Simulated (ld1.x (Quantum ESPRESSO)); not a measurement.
## Plane-wave convergence, TM potential for hydrogen

ld1.x (Quantum ESPRESSO) 7.5 input, shortened:

```
&input
   title='H', zed=1., rel=1, dft='PBE', iswitch=3,
   config='1s1 2p-2'
 /
 &inputp
   pseudotype=2, tm=.true., lloc=0,
   nlcc=.false.
 /
2
2P  2  1  -2.00   0.20  1.25  1.25  0.0
1S  1  0   1.00   0.00  1.30  1.30  0.0
 &test
   configts(1)='1s1'
 /
```

The pseudo-atom Hamiltonian at the reference potential is diagonalised in spherical Bessel functions j_l(qr) that vanish at 20 bohr, with q² up to the cutoff. All-electron valence levels (Ry): 1s -0.4772.

Question: How do the lowest levels (Ry) of each channel move with the cutoff, and are there ghosts?

Answer:

```json
{"cutoff (Ry)": "8", "p #1": "0.0294", "s #1": "-0.4248", "s #2": "0.0126", "d #1": "0.0773", "f #1": "0.1194", "Σ f·Δε (mRy)": "52.4"}
{"cutoff (Ry)": "10", "p #1": "0.0294", "s #1": "-0.4392", "s #2": "0.0118", "d #1": "0.0773", "f #1": "0.1194", "Σ f·Δε (mRy)": "38.0"}
{"cutoff (Ry)": "15", "p #1": "0.0294", "s #1": "-0.4586", "s #2": "0.0108", "d #1": "0.0773", "f #1": "0.1194", "Σ f·Δε (mRy)": "18.6"}
{"cutoff (Ry)": "18", "p #1": "0.0294", "s #1": "-0.4672", "s #2": "0.0104", "d #1": "0.0773", "f #1": "0.1194", "Σ f·Δε (mRy)": "10.0"}
{"cutoff (Ry)": "25", "p #1": "0.0294", "s #1": "-0.4734", "s #2": "0.0101", "d #1": "0.0773", "f #1": "0.1194", "Σ f·Δε (mRy)": "3.8"}
{"cutoff (Ry)": "30", "p #1": "0.0294", "s #1": "-0.4756", "s #2": "0.0100", "d #1": "0.0773", "f #1": "0.1194", "Σ f·Δε (mRy)": "1.6"}
{"cutoff (Ry)": "40", "p #1": "0.0294", "s #1": "-0.4770", "s #2": "0.0099", "d #1": "0.0773", "f #1": "0.1194", "Σ f·Δε (mRy)": "0.2"}
{"cutoff (Ry)": "45", "p #1": "0.0294", "s #1": "-0.4770", "s #2": "0.0099", "d #1": "0.0773", "f #1": "0.1194", "Σ f·Δε (mRy)": "0.2"}
{"cutoff (Ry)": "400", "p #1": "0.0294", "s #1": "-0.4772", "s #2": "0.0099", "d #1": "0.0773", "f #1": "0.1194", "Σ f·Δε (mRy)": "0.0"}
```

Result: no extra level below or beside the all-electron valence levels (p, s, d, f tested); 10 mRy is reached at 21 Ry and 1 mRy at 35 Ry.

Run time: the run behind this took 0.21 s of wall time on one thread (processor not recorded).
